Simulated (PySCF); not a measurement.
HBe, charge +1, singlet, at a GFN2-xTB geometry (such geometries of metal compounds can be far from the true shape) (a state made from the parent by changing its charge), with bond 1-2 at 2.4 times its length; CASSCF(4,5)/6-31G* (PySCF).

Here is a job for PySCF.
```python
from pyscf import gto, scf, mcscf
import numpy

mol = gto.Mole()
mol.atom = '''
    Be    0.00000000    0.00000000   -2.23637415
    H     0.00000000    0.00000000    1.11818707
'''
mol.basis = '6-31g*'
mol.charge = 1
mol.verbose = 4
mol.build()

mf = scf.RHF(mol)
mf.kernel()
mc = mcscf.CASSCF(mf, 5, 4)
mc.fix_spin_(ss=0.0)
mc.kernel()
occ = numpy.linalg.eigvalsh(mc.fcisolver.make_rdm1(mc.ci, mc.ncas, mc.nelecas))[::-1]
ss = mc.fcisolver.spin_square(mc.ci, mc.ncas, mc.nelecas)[0]
print('natural occupations', occ.round(4), ' <S^2>', round(ss, 4))
```

Problem. What does PySCF print? Leave out banner, timings and long lists.

Solution. 
```
PySCF version 2.14.0

[INPUT] verbose = 4
[INPUT] num. atoms = 2
[INPUT] num. electrons = 4
[INPUT] charge = 1
[INPUT] spin (= nelec alpha-beta = 2S) = 0
[INPUT] symmetry False subgroup None
[INPUT] Mole.unit = angstrom
[INPUT] Symbol           X                Y                Z      unit          X                Y                Z       unit  Magmom
[INPUT]  1 Be     0.000000000000   0.000000000000  -2.236374150000 AA    0.000000000000   0.000000000000  -4.226134655557 Bohr   0.0
[INPUT]  2 H      0.000000000000   0.000000000000   1.118187070000 AA    0.000000000000   0.000000000000   2.113067318330 Bohr   0.0

nuclear repulsion = 0.630994250771193
number of shells = 8
number of NR pGTOs = 31
number of NR cGTOs = 16
basis = 6-31g*
ecp = {}

******** <class 'pyscf.scf.hf.RHF'> ********
method = RHF
initial guess = minao
damping factor = 0
level_shift factor = 0
DIIS = <class 'pyscf.scf.diis.CDIIS'>
diis_start_cycle = 1
diis_space = 8
diis_damp = 0
SCF conv_tol = 1e-09
SCF conv_tol_grad = None
SCF max_cycles = 50
direct_scf = True
direct_scf_tol = 1e-13
Set gradient conv threshold to 3.16228e-05
Initial guess from minao.
init E= -14.8893212362376
  HOMO = -0.30446643361132  LUMO = -0.173649901488452  gap/eV = 3.55970
cycle= 1 E= -14.5931642297764  delta_E= 0.296  |g|= 0.12  |ddm|= 0.633
  HOMO = -0.52497958769606  LUMO = -0.424147752953283  gap/eV = 2.74377
cycle= 2 E= -14.5949750953588  delta_E= -0.00181  |g|= 0.258  |ddm|= 1.22
  HOMO = -0.51655392340866  LUMO = -0.388951681761844  gap/eV = 3.47223
cycle= 3 E= -14.6599040888655  delta_E= -0.0649  |g|= 0.0584  |ddm|= 0.43
  HOMO = -0.53974418571946  LUMO = -0.332735418473517  gap/eV = 5.63300
cycle= 4 E= -14.6632242492942  delta_E= -0.00332  |g|= 0.0054  |ddm|= 0.121
  HOMO = -0.533174409989053  LUMO = -0.336263762957236  gap/eV = 5.35821
cycle= 5 E= -14.6632564663552  delta_E= -3.22e-05  |g|= 0.00115  |ddm|= 0.0175
  HOMO = -0.533307983710385  LUMO = -0.33607719103085  gap/eV = 5.36692
cycle= 6 E= -14.6632579917143  delta_E= -1.53e-06  |g|= 0.000107  |ddm|= 0.00264
  HOMO = -0.533203241100908  LUMO = -0.336252650004564  gap/eV = 5.35930
cycle= 7 E= -14.6632580043389  delta_E= -1.26e-08  |g|= 1.93e-05  |ddm|= 0.000499
  HOMO = -0.533206833877065  LUMO = -0.336237359598398  gap/eV = 5.35981
cycle= 8 E= -14.6632580048151  delta_E= -4.76e-10  |g|= 1.88e-06  |ddm|= 4.39e-05
  HOMO = -0.533208209139863  LUMO = -0.336234603351474  gap/eV = 5.35992
Extra cycle  E= -14.6632580048177  delta_E= -2.63e-12  |g|= 8.5e-07  |ddm|= 6.54e-06
converged SCF energy = -14.6632580048177

******** <class 'pyscf.mcscf.mc1step.CASSCF'> ********
CAS (2e+2e, 5o), ncore = 0, nvir = 11
max_cycle_macro = 50
max_cycle_micro = 4
conv_tol = 1e-07
conv_tol_grad = None
orbital rotation max_stepsize = 0.02
orbital rotation threshold for CI restart = 0.01
augmented hessian ah_max_cycle = 30
augmented hessian ah_conv_tol = 1e-12
augmented hessian ah_linear dependence = 1e-14
augmented hessian ah_level shift = 1e-08
augmented hessian ah_start_tol = 2.5
augmented hessian ah_start_cycle = 3
augmented hessian ah_grad_trust_region = 3
kf_trust_region = 3
kf_interval = 4
ci_response_space = 4
ci_grad_trust_region = 3
with_dep4 0
natorb = False
canonicalization = True
sorting_mo_energy = False
ao2mo_level = 2
internal_rotation = False
******** <class 'pyscf.fci.addons.SpinPenaltyFCISolver'> ********
max. cycles = 50
conv_tol = 1e-08
davidson only = True
linear dependence = 1e-12
level shift = 0.001
max iter space = 12
nroots = 1
pspace_size = 400
spin = None
CASCI E = -14.7616381357166  S^2 = 0.0000000
Set conv_tol_grad to 0.000316228
macro iter   1 ( 21 JK    4 micro), CASSCF E = -14.7767618441336  dE = -1.51237084e-02  S^2 = 0.0000000
               |grad[o]|=0.0886  |grad[c]|=0.0163  |ddm|=0.0924  |maxRot[o]|=0.261
macro iter   2 ( 21 JK    4 micro), CASSCF E = -14.7768887110152  dE = -1.26866882e-04  S^2 = 0.0000000
               |grad[o]|=0.00438  |grad[c]|=0.00418  |ddm|=0.00989  |maxRot[o]|=0.314
macro iter   3 ( 14 JK    3 micro), CASSCF E = -14.7769194170131  dE = -3.07059980e-05  S^2 = 0.0000000
               |grad[o]|=0.000564  |grad[c]|=0.00121  |ddm|=0.00587  |maxRot[o]|=0.199
macro iter   4 (  3 JK    1 micro), CASSCF E = -14.7769198775924  dE = -4.60579280e-07  S^2 = 0.0000000
               |grad[o]|=0.000117  |grad[c]|=0.000491  |ddm|=0.000356  |maxRot[o]|=0.0172
macro iter   5 (  3 JK    1 micro), CASSCF E = -14.7769199300341  dE = -5.24417114e-08  S^2 = 0.0000000
               |grad[o]|=2.97e-05  |grad[c]|=0.000161  |ddm|=3.36e-05  |maxRot[o]|=0.00591
1-step CASSCF converged in   5 macro ( 62 JK  13 micro) steps
CASSCF canonicalization
Density matrix diagonal elements [1.99990493e+00 1.21611394e+00 7.83685191e-01 1.47971882e-04
 1.47971897e-04]
CASSCF energy = -14.7769199300341
CASCI E = -14.7769199300341  E(CI) = -15.4079141808053  S^2 = 0.0000000
natural occupations [1.9999e+00 1.2237e+00 7.7610e-01 1.0000e-04 1.0000e-04]  <S^2> 0.0
```
